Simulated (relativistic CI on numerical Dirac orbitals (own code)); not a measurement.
## Level scheme of Lv¹⁰⁵⁺

Method of calculation: Dirac-Coulomb-Breit CI, separate exchange-only KLI orbitals for each configuration, a model potential for QED, unscaled Slater integrals (own radial code, finite nucleus).

CI space (outside the closed core [Ne]): 3s, 3p, 3d, 4s, 4p, 4d, 4f, 5s, 5p, 5d, 5f, 5g, 6s, 6p, 6d, 7s, 7p. Levels of other configurations are missing.

The lowest level is 3s ²S1/2, with 100 % of that term; Hund's rules for 3s give ²S with J = 1/2, in agreement.

| No. | Configuration | Term | J | E (10³ cm⁻¹) | % | Next component (%) | Landé g |
| --- | --- | --- | --- | --- | --- | --- | --- |
| 1 | 3s | ²S | 1/2 | 0 | 100 |  | 1.943 |
| 2 | 3p | ²P° | 1/2 | 2423 | 100 |  | 0.606 |
| 3 | 3p | ²P° | 3/2 | 32952 | 100 |  | 1.295 |
| 4 | 3d | ²D | 3/2 | 35572 | 100 |  | 0.761 |
| 5 | 3d | ²D | 5/2 | 40881 | 100 |  | 1.165 |
| 6 | 4s | ²S | 1/2 | 85362 | 100 |  | 1.971 |
| 7 | 4p | ²P° | 1/2 | 86325 | 100 |  | 0.634 |
| 8 | 4p | ²P° | 3/2 | 98713 | 100 |  | 1.312 |
| 9 | 4d | ²D | 3/2 | 99701 | 100 |  | 0.778 |
| 10 | 4d | ²D | 5/2 | 101998 | 100 |  | 1.180 |
| 11 | 4f | ²F° | 5/2 | 102427 | 100 |  | 0.837 |
| 12 | 4f | ²F° | 7/2 | 103437 | 100 |  | 1.124 |
| 13 | 5s | ²S | 1/2 | 122294 | 100 |  | 1.983 |
| 14 | 5p | ²P° | 1/2 | 122763 | 100 |  | 0.646 |
| 15 | 5p | ²P° | 3/2 | 128921 | 100 |  | 1.320 |
| 16 | 5d | ²D | 3/2 | 129401 | 100 |  | 0.786 |
| 17 | 5d | ²D | 5/2 | 130584 | 100 |  | 1.188 |
| 18 | 5f | ²F° | 5/2 | 130801 | 100 |  | 0.844 |
| 19 | 5f | ²F° | 7/2 | 131323 | 100 |  | 1.131 |
| 20 | 5g | ²G | 7/2 | 131349 | 100 |  | 0.876 |
| 21 | 5g | ²G | 9/2 | 131653 | 100 |  | 1.099 |
| 22 | 6s | ²S | 1/2 | 141440 | 100 |  | 1.989 |
| 23 | 6p | ²P° | 1/2 | 141702 | 100 |  | 0.653 |
| 24 | 6p | ²P° | 3/2 | 145187 | 100 |  | 1.325 |
| 25 | 6d | ²D | 3/2 | 145457 | 100 |  | 0.790 |
| 26 | 6d | ²D | 5/2 | 146141 | 100 |  | 1.192 |
| 27 | 7s | ²S | 1/2 | 152601 | 100 |  | 1.993 |
| 28 | 7p | ²P° | 1/2 | 152761 | 100 |  | 0.656 |
| 29 | 7p | ²P° | 3/2 | 154918 | 100 |  | 1.327 |

Energies count from the lowest computed level; ° marks odd parity.

The mean weight of the leading LS term, summed over parents, in these 29 levels is 100 %, and that of the leading jj configuration (from the same eigenvectors) 100 %.

At this charge energies of transitions that change n are usually good to better than 1 %, and those within a shell (Δn = 0) to a few per cent.

The run behind this took 1.6 s of wall time on one thread (processor not recorded).
